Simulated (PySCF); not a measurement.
Species: C5H13NSi.
Structure used (GFN2-xTB), in Å, numbered top down from 1:
```xyz
20
C5H13NSi angstrom
C      2.5169   -0.8054   -0.0405
C      1.5559    0.3280    0.3011
C      0.1973    0.1960   -0.3864
C     -0.5838   -1.0435    0.0583
N     -1.9491   -0.8546   -0.3887
Si    -2.4577    0.7802   -0.4696
C     -0.6997    1.4090   -0.1228
H      3.4876   -0.6296    0.4184
H      2.6546   -0.8761   -1.1173
H      2.1370   -1.7576    0.3211
H      2.0033    1.2783   -0.0014
H      1.4076    0.3636    1.3838
H      0.3520    0.1148   -1.4676
H     -0.5268   -1.1508    1.1517
H     -0.1745   -1.9529   -0.3921
H     -2.5476   -1.6522   -0.2584
H     -3.4080    1.2191    0.5614
H     -2.9772    1.0763   -1.8071
H     -0.3897    2.2571   -0.7291
H     -0.6033    1.7110    0.9212
```

Level of theory: TDDFT CAM-B3LYP/def2-SVPD, vertical, gas phase, core orbitals frozen in the response in PySCF.

Frontier orbitals with the atoms that hold most of them (Löwdin shares over 4%, at most four atoms; ? is withheld):

```tsv
orbital	ε (eV)	atoms
HOMO-3	-10.41	C3 19%, H13 12%, C7 12%, Si6 10%
HOMO-2	-10.35	C4 19%, C3 17%, C2 14%, H11 10%
HOMO-1	-9.53	?
HOMO	-7.90	?
LUMO	1.32	Si6 26%, C4 10%, H16 8%, C1 6%
LUMO+1	1.43	Si6 25%, H17 10%, H18 10%, C7 10%
LUMO+2	1.79	Si6 22%, C1 20%, H8 9%, H9 6%
```

(1) Which atoms hold the HOMO, and with what shares?

(2) Which atoms hold the HOMO-1, and with what shares?

(3) How does S1 compare with the orbital gap of 9.23 eV?

Answers

(1) N5 (bonded to C, Si and H) 56%; C4 (bonded to C, N and 2 H) 12%; Si6 (bonded to C, N and 2 H) 10%; H14 (bonded to C) 6%.

(2) C7 (bonded to C, Si and 2 H) 32%; Si6 (bonded to C, N and 2 H) 20%; C3 (bonded to 3 C and H) 11%; C2 (bonded to 2 C and 2 H) 10%. By element: carbon 53% or more, silicon 20%.

(3) S1 is at 5.88 eV (f = 0.0046), 3.35 eV below the gap, made of HOMO→LUMO (51%), HOMO→LUMO+1 (44%). 

Next come S2 at 6.33 eV (f 0.0085), HOMO→LUMO+1 (41%), HOMO→LUMO (31%), HOMO→LUMO+5 (13%); S3 at 7.09 eV (f 0.0024), HOMO→LUMO+4 (65%), HOMO→LUMO+6 (23%); S4 at 7.28 eV (f 0.0041), HOMO→LUMO+3 (37%), HOMO→LUMO+2 (36%), HOMO→LUMO+5 (21%); S5 at 7.39 eV (f 0.0046), HOMO→LUMO+3 (40%), HOMO→LUMO+2 (32%).

One conformer stands for the species.

The TDDFT CAM-B3LYP/def2-SVPD run behind this (20 atoms in its input) took 47 s of wall time on one thread of Intel Xeon 6975P-C, with a peak memory of 1.2 GiB. The host was shared with other jobs, which can slow a run.
